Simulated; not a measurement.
Reaction (substitution at a C–B bond): `CB(Cl)CF` + `F[SiH2]N[SiH2]Cl` → `CN([SiH2]F)[SiH2]Cl` + `FCBCl`

Isolated molecules relaxed with PBE0-D4/def2-TZVP; ΔE leaves out vibrations. CCSD(T)/CBS is the MP2 limit (def2-TZVPP, def2-QZVPP) plus CCSD(T) − MP2 in def2-TZVPP, frozen cores. DFT in def2-TZVPP. B3LYP here is the variant with VWN-RPA as its local correlation; programs differ in this. Each species was taken in one conformer, which may not be the lowest.

`CB(Cl)CF`:

Z-matrix (Å, degrees):
```
C
B 1 1.548
H 1 1.089 2 114.6
H 1 1.097 2 108.5 3 121.9
H 1 1.095 2 109.9 3 -124.2
Cl 2 1.761 1 121.8 3 -5.4
C 2 1.568 1 123.3 3 175.1
F 7 1.388 2 112.9 1 -0.3
H 7 1.098 2 110.5 1 121.1
H 7 1.098 2 110.4 1 -121.6
```

`F[SiH2]N[SiH2]Cl`:

Z-matrix (Å, degrees):
```
Si
N 1 1.713
F 1 1.598 2 112.4
H 1 1.479 2 109.3 3 117.5
H 1 1.478 2 107.9 3 -118.1
Si 2 1.716 1 128.2 3 91.8
H 2 1.012 1 115.8 3 -78.8
Cl 6 2.058 2 112.8 1 -95.8
H 6 1.477 2 107.7 1 22.8
H 6 1.479 2 109.9 1 146.2
```

`CN([SiH2]F)[SiH2]Cl`:

```xyz
13

C    -1.009   -1.133    0.087
N    -0.042   -0.035   -0.026
Si    0.567    0.376   -1.571
F    -0.487    1.233   -2.418
Si    0.374    0.796    1.418
Cl    1.447   -0.427    2.682
H    -1.037   -1.714   -0.838
H    -2.019   -0.761    0.280
H    -0.730   -1.817    0.893
H     1.776    1.208   -1.400
H     0.791   -0.861   -2.352
H    -0.842    1.172    2.175
H     1.211    1.962    1.071
```

`FCBCl`:

Cartesian coordinates in Å:
```
F 0.529 -1.360 -0.950
C -0.243 -0.275 -0.594
B 0.172 0.454 0.717
Cl 1.521 -0.067 1.670
H -0.234 0.450 -1.423
H -1.290 -0.603 -0.504
H -0.454 1.401 1.083
```

Q: Is it downhill or uphill in electronic energy at CCSD(T)/CBS, and by how much? (Estimate.)

A: the program gave: Uphill: ΔE = +1.03 eV.

Q: What do these levels give: PBE-D4, r2SCAN-D4, B3LYP-D4, ωB97M-V, B2PLYP, PBE, r2SCAN, PBE0, HF/def2-TZVPP, MP2/def2-TZVPP, CCSD/def2-TZVPP, CCSD(T)/def2-TZVPP? (An estimate is asked.)

A: Computed: PBE-D4 1.01, r2SCAN-D4 1.08, B3LYP-D4 1.00, ωB97M-V 1.04, B2PLYP 1.04, PBE 1.05, r2SCAN 1.09, PBE0 1.06, HF/def2-TZVPP 1.04, MP2/def2-TZVPP 1.03, CCSD/def2-TZVPP 1.02, CCSD(T)/def2-TZVPP 1.00 eV.

Largest T1 diagnostic among the species: 0.012.

The D4 term adds −0.05 eV with B3LYP and −0.03 eV with PBE0; it sums over pairs of atoms, weighted by their polarisabilities, and B3LYP, whose exchange is more repulsive, gets the larger term.

Wall-clock times of runs on species here (7 to 13 atoms): PBE-D4/def2-TZVPP single point (4 runs), 1.6 to 6 s each on 2 to 4 threads, plus one NVIDIA H100 GPU for one of the runs; r2SCAN-D4/def2-TZVPP single point (4 runs), 2.8 to 7 s each on 2 to 4 threads, plus one NVIDIA H100 GPU for one of the runs; MP2/def2-QZVPP single point (4 runs), 8 to 16 s each on 2 to 4 threads, plus one NVIDIA H100 GPU for one of the runs; PBE0-D4/def2-TZVP vibrational analysis (3 runs), 77 s to 1.9 min each on 2 to 4 threads. They ran on various AMD EPYC, Arm Neoverse and Intel Xeon processors (where recorded). Some hosts and some GPUs were shared, so the times are rough. The program was a development build.
